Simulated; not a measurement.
# Molecular dynamics of CO + ClH3Si

The input (input.yaml):

```yaml
crystal:
  periodic: [false, false, false]
  atoms:
    - { symbol: C, position_ang: [0.088134, -0.295294, -2.303168] }
    - { symbol: O, position_ang: [0.608263, 0.031796, -3.274497] }
    - { symbol: Si, position_ang: [-0.238565, -0.034264, 1.148838] }
    - { symbol: Cl, position_ang: [1.272267, 1.269588, 0.495488] }
    - { symbol: H, position_ang: [-0.344936, 0.110009, 2.630719] }
    - { symbol: H, position_ang: [0.140174, -1.431052, 0.797868] }
    - { symbol: H, position_ang: [-1.525238, 0.349317, 0.504751] }
basis:
  gaussian: { orbitals: "6-31G*" }
hamiltonian:
  xc: blyp
  dispersion: d4
md:
  timestep: 0.5
  n_steps: 150
  ensemble: nvt_nose_hoover
  temperature: 300.0
  initial_velocities: maxwell_boltzmann
  seed: 637795
  nose_hoover: { tau: 50.0, chain_length: 3 }
scf:
  lower_state_search: "off"
```

Command:

```bash
$ dft run input.yaml --threads 1 --pin off --max-ram 2048MiB --backend cpu --events-out ev --progress --plain --runs-dir out
```

It starts from a relaxed structure.

Output, in part (step lines, the closing report, with atoms numbered from 0):

```
md step     0: t =     0.00 fs  T =   300.0 K  F+E_penalty+E_count = -23531.83805862 eV  E_kin = 0.193890 eV  conserved = -23531.64416862 eV  (15 SCF iters)
[... lines left out ...]
Total energy: -23531.75933099 eV, -864.7762050144 hartree
Atom 0 at     0.084498    -0.042481    -2.231384 Å, force     0.435045    -0.101241    -1.022749 eV/Å
Atom 1 at     0.711052    -0.052237    -3.207295 Å, force    -0.524788     0.047550     0.908615 eV/Å
Atom 2 at    -0.229504    -0.050801     1.199162 Å, force     0.375389     0.599576     0.103741 eV/Å
Atom 3 at     1.214478     1.233299     0.394715 Å, force     0.286943     0.141630     0.052179 eV/Å
Atom 4 at     0.108434    -0.236830     2.625954 Å, force    -0.060053    -0.004758     0.283822 eV/Å
Atom 5 at    -0.140094    -1.329499     0.519047 Å, force    -0.094173    -0.642346    -0.346239 eV/Å
Atom 6 at    -1.506588     0.652928     1.008271 Å, force    -0.418362    -0.040411     0.020631 eV/Å
Dipole moment:    -0.269544    -0.240900     0.120244 e Å
```

The steps, from the saved trajectory:

| time (fs) | T (K) | potential energy less start (eV) | conserved less start (meV/atom) |
| --- | --- | --- | --- |
| 0 | 300 | 0.000 | 0.00 |
| 2.5 | 184 | 0.076 | 0.11 |
| 5 | 129 | 0.111 | 0.13 |
| 7.5 | 222 | 0.051 | 0.04 |
| 10 | 152 | 0.098 | 0.08 |
| 12.5 | 116 | 0.122 | 0.14 |
| 15 | 261 | 0.029 | 0.00 |
| 17.5 | 176 | 0.087 | 0.11 |
| 20 | 138 | 0.112 | 0.13 |
| 22.5 | 243 | 0.046 | 0.04 |
| 25 | 181 | 0.089 | 0.06 |
| 27.5 | 102 | 0.143 | 0.16 |
| 30 | 246 | 0.051 | 0.01 |
| 32.5 | 163 | 0.110 | 0.11 |
| 35 | 110 | 0.147 | 0.15 |
| 37.5 | 227 | 0.074 | 0.05 |
| 40 | 185 | 0.107 | 0.05 |
| 42.5 | 71 | 0.184 | 0.19 |
| 45 | 225 | 0.087 | 0.01 |
| 47.5 | 151 | 0.142 | 0.13 |
| 50 | 104 | 0.176 | 0.17 |
| 52.5 | 250 | 0.087 | 0.07 |
| 55 | 262 | 0.088 | 0.05 |
| 57.5 | 125 | 0.184 | 0.21 |
| 60 | 243 | 0.113 | 0.03 |
| 62.5 | 147 | 0.183 | 0.14 |
| 65 | 70 | 0.237 | 0.19 |
| 67.5 | 218 | 0.145 | 0.12 |
| 70 | 298 | 0.102 | 0.04 |
| 72.5 | 188 | 0.182 | 0.25 |
| 75 | 357 | 0.079 | 0.02 |

All steps were run. The conserved energy stayed within 0.25 meV per atom of its start (net change 0.023 meV per atom), so the integration is sound. The mean temperature of the second half is 37 % below the set value. A run of 0.075 ps of so small a system gives no equilibrium averages.

The same pairs are bonded in the first frame and the last. Pairs count as bonded within 1.25 times the sum of covalent radii (0.12 Å more for H–H).

Last frame:

```xyz
7
Properties=species:S:1:pos:R:3
C 0.085 -0.043 -2.231
O 0.711 -0.052 -3.207
Si -0.230 -0.051 1.199
Cl 1.214 1.233 0.395
H 0.108 -0.237 2.626
H -0.140 -1.329 0.519
H -1.507 0.653 1.008
```

Time of the run: 3.2 min on 1 thread of Arm Neoverse V1 (shared host), peak memory 0.095 GiB.
